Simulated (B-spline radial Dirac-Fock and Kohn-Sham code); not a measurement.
**Am: input and output of one calculation**

ΔSCF core binding energies without Breit or QED terms, calculated with a radial B-spline solver. Keys: rel is the Hamiltonian (dirac, or spin-free x2c and nr, where L3 and M5 stand for the whole 2p and 3d shells), method is hf or an exchange,correlation pair (spin-unpolarised, also for the hole states), nuc the nuclear model, radius_factor scales its radius, rmax is the box in bohr, h the logarithmic mesh step, order the B-spline order, points the quadrature points per cell, c_factor scales the speed of light, and damp, ndamp, maxit and tol steer the iteration. The run stops when the commutator error falls below 10·tol·max(1, Z/10), or the numerical noise floor, and the energy has settled to about 1e-8 Ha; the virial ratio is −V/T.

Input (task.json):

```json
{"items": [{"Z": 95, "q": 0, "cfg": [[1, 0, 2], [2, 0, 2], [2, 1, 6], [3, 0, 2], [3, 1, 6], [3, 2, 10], [4, 0, 2], [4, 1, 6], [4, 2, 10], [4, 3, 14], [5, 0, 2], [5, 1, 6], [5, 2, 10], [5, 3, 7], [6, 0, 2], [6, 1, 6], [7, 0, 2]], "A": 243, "rrms": 5.9048, "do": "settings", "holes": ["K", "L3", "M5"],
  "settings": [{"rel": "dirac", "method": "hf", "nuc": "fermi", "radius_factor": 1.0, "rmax": 45.0, "h": 0.3, "order": 8, "points": 10, "c_factor": 10.0, "maxit": 60, "damp": 0.5, "ndamp": 3, "tol": 1e-08}]}]}
```

Command: `python xray2_run.py task.json out`

Ground-state iterations:

```
iter   energy (Ha)        error
   1   -27689.62069326  4.33e+00
   2   -27700.64330829  7.95e-01
   3   -27714.28956418  2.14e-01
   4   -27715.18974898  7.31e-02
   5   -27715.34417187  1.35e-02
   6   -27715.35566291  8.92e-03
   7   -27715.35764731  2.96e-03
   8   -27715.35813320  1.46e-03
   9   -27715.35824353  1.92e-04
  10   -27715.35824686  4.14e-05
  11   -27715.35824704  6.71e-06
  12   -27715.35824704  1.32e-06
```

The ground state converged in 12 iterations, with total energy -27715.35825 Ha, virial ratio 1.99857 and highest orbital energy -4.40 eV. ΔSCF binding energies: K (1s) 108115.9 eV, L3 (2p3/2) 18370.0 eV, M5 (3d5/2) 4016.5 eV.
